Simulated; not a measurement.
Relaxations of different proposals for one formula. H6NSi2, drawn as [SiH3][N][SiH3]. Multiplicity 2 throughout.

Atoms are numbered as in this geometry, which each start damages in one way:

```xyz
9

Si     1.6594    -0.2080     0.0678
N      0.0179     0.0847    -0.1808
Si    -1.6580     0.2093    -0.0726
H      2.1222    -1.0979    -1.0061
H      2.3601     1.0801    -0.0051
H      1.8931    -0.8381     1.3716
H     -2.1845    -0.6306     1.0112
H     -2.2209    -0.2202    -1.3605
H     -1.9894     1.6208     0.1745
```
Charge 0, spin multiplicity 2.

A. positions of Si1 and N2 exchanged
B. bond Si1-N2 stretched by 0.9 A
C. all coordinates scaled by 0.88
D. all coordinates scaled by 1.25
E. positions of N2 and Si3 exchanged

Question: Which candidates end with the intended bonds (B3LYP (VWN5)/def2-TZVP, unrestricted)?

Answer: B, C, D. The others end as: A → lost Si–H, Si–H, Si–H, N–Si; formed Si–Si, N–H, N–H, N–H (bonds: 3 H–N, 3 H–Si, 1 N–Si, 1 Si–Si); E → lost Si–N, Si–H, Si–H, Si–H; formed Si–Si, N–H, N–H, N–H (bonds: 3 H–N, 3 H–Si, 1 N–Si, 1 Si–Si).

```json
[
 {"": "A", "first stationary point": "minimum", "ΔE (kcal/mol)": "15.1"},
 {"": "B", "first stationary point": "very flat minimum", "ΔE (kcal/mol)": "0.0"},
 {"": "C", "first stationary point": "very flat minimum", "ΔE (kcal/mol)": "0.0"},
 {"": "D", "first stationary point": "minimum", "ΔE (kcal/mol)": "0.0"},
 {"": "E", "first stationary point": "minimum", "ΔE (kcal/mol)": "15.1"}
]
```

ΔE is the electronic energy of the final structure above the lowest one found. Bonds are judged by distance (1.2 times the sum of covalent radii, 1.32 for bridging hydrogen, 1.5 where pieces are held stiffly; atoms across a flat four-ring of two O, N, S or halogen bridges, and doubly bridged s-block atoms, are not joined). A few starts can't show that the lowest structure is among them.
